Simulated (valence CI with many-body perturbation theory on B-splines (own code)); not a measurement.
# Ts¹³⁺: what each term of the Hamiltonian does

Computed by relativistic CI+MBPT: four valence electrons over a frozen Dirac-Fock core [Rn] 5f14, a basis of 9 s, 9 p, 10 d, 8 f, 5 g, 3 h, 1 i functions for each j, with the one-electron correlation potential Σ1, the two-electron term Σ2, the three-electron term Σ3, Breit, model QED; selected CI, second order for the rest (own B-spline code, finite nucleus).

No measured spectrum was set against this ion. As an estimate, terms of the open shell hold to 2 to 4 % of their energy, and close levels can change places. Core correlation moves these levels by up to 16000 cm⁻¹, and in measured spectra 5 to 20 % of such shifts remained as error; rates that hang on mixing are uncertain with them. The list stops below the first excitations out of the core. The start configuration was taken from a lighter ion of the sequence.

Each rung adds one term. CI alone is the Dirac-Coulomb CI over the frozen core; QED comes last and gives the full result, which names the levels. Energies are above (6d3/2^4) J=0 on the same rung, in eV.

Levels are named by their leading jj configuration (3d3/2^4 stands for four electrons in 3d with j = 3/2), which in mixed levels can hold well under half, so a name can repeat and another be missing. Letters in brackets count levels of one name in rising energy.

| Level | CI alone | Σ1 | Σ2 | Σ3 | Breit | QED | Full |
| --- | --- | --- | --- | --- | --- | --- | --- |
| (6d3/2^3 6d5/2) J=1 | 6.517 | +0.3840 | +0.0489 | +0.0123 | -0.0940 | +0.0183 | 6.886 |
| (6d3/2^3 6d5/2) J=4 | 8.493 | +0.3946 | +0.0213 | -0.0070 | -0.0961 | +0.0181 | 8.824 |
| (6d3/2^3 6d5/2) J=2 | 8.560 | +0.4165 | +0.0231 | -0.0010 | -0.0983 | +0.0196 | 8.920 |
| (6d3/2^3 6d5/2) J=3 | 9.144 | +0.4126 | +0.0009 | -0.0108 | -0.0972 | +0.0190 | 9.468 |
| (6d3/2^2 6d5/2^2) J=0 [a] | 14.349 | +0.7685 | +0.2177 | -0.0038 | -0.1861 | +0.0365 | 15.182 |
| (6d3/2^2 6d5/2^2) J=2 [a] | 14.480 | +0.7505 | +0.1364 | +0.0042 | -0.1797 | +0.0361 | 15.227 |
| (6d3/2^2 6d5/2^2) J=4 [a] | 14.934 | +0.7785 | +0.1106 | +0.0047 | -0.1891 | +0.0366 | 15.675 |
| (6d3/2^2 6d5/2^2) J=3 [a] | 15.111 | +0.7750 | +0.0857 | -0.0069 | -0.1870 | +0.0366 | 15.814 |
| (6d3/2^2 6d5/2^2) J=5 | 15.890 | +0.7785 | +0.0613 | -0.0119 | -0.1909 | +0.0364 | 16.563 |
| (6d3/2^2 6d5/2^2) J=1 | 16.108 | +0.7857 | +0.1686 | -0.0059 | -0.1875 | +0.0387 | 16.908 |
| (6d3/2^2 6d5/2^2) J=6 | 16.455 | +0.7840 | +0.0568 | -0.0069 | -0.1951 | +0.0365 | 17.130 |
| (6d3/2^2 6d5/2^2) J=3 [b] | 16.856 | +0.7733 | +0.0988 | -0.0197 | -0.1864 | +0.0370 | 17.559 |
| (6d3/2^2 6d5/2^2) J=2 [b] | 16.981 | +0.7824 | +0.1286 | -0.0163 | -0.1876 | +0.0388 | 17.727 |
| (6d3/2^2 6d5/2^2) J=4 [b] | 17.056 | +0.7877 | +0.1126 | -0.0323 | -0.1912 | +0.0370 | 17.769 |
| (6d3/2^2 6d5/2^2) J=2 [c] | 18.684 | +0.7932 | +0.2538 | -0.0257 | -0.1869 | +0.0388 | 19.557 |
| (6d3/2^2 6d5/2^2) J=4 [c] | 19.569 | +0.8090 | +0.0392 | -0.0368 | -0.1930 | +0.0384 | 20.225 |
| (6d3/2^2 6d5/2^2) J=2 [d] | 21.056 | +0.8210 | +0.1287 | -0.0529 | -0.1922 | +0.0401 | 21.801 |
| (6d3/2^2 6d5/2^2) J=0 [b] | 22.796 | +0.8877 | +0.2841 | -0.0508 | -0.2041 | +0.0436 | 23.756 |
| (6d3/2 6d5/2^3) J=4 [a] | 22.888 | +1.145 | +0.2642 | -0.0137 | -0.2787 | +0.0548 | 24.059 |

The middle columns are the shifts that each term adds.

**Question.** How does the ionisation energy move along the ladder, and which term matters most?

**Answer.** CI alone 226.33, + Σ1 228.51, + Σ2 229.67, + Σ3 229.65, + Breit 229.51, + QED 229.55 eV. The largest step is Σ1, 2.18 eV.

Cost: the run behind this took 4.7 min on one thread of Arm Neoverse V2. The host was shared with other jobs.
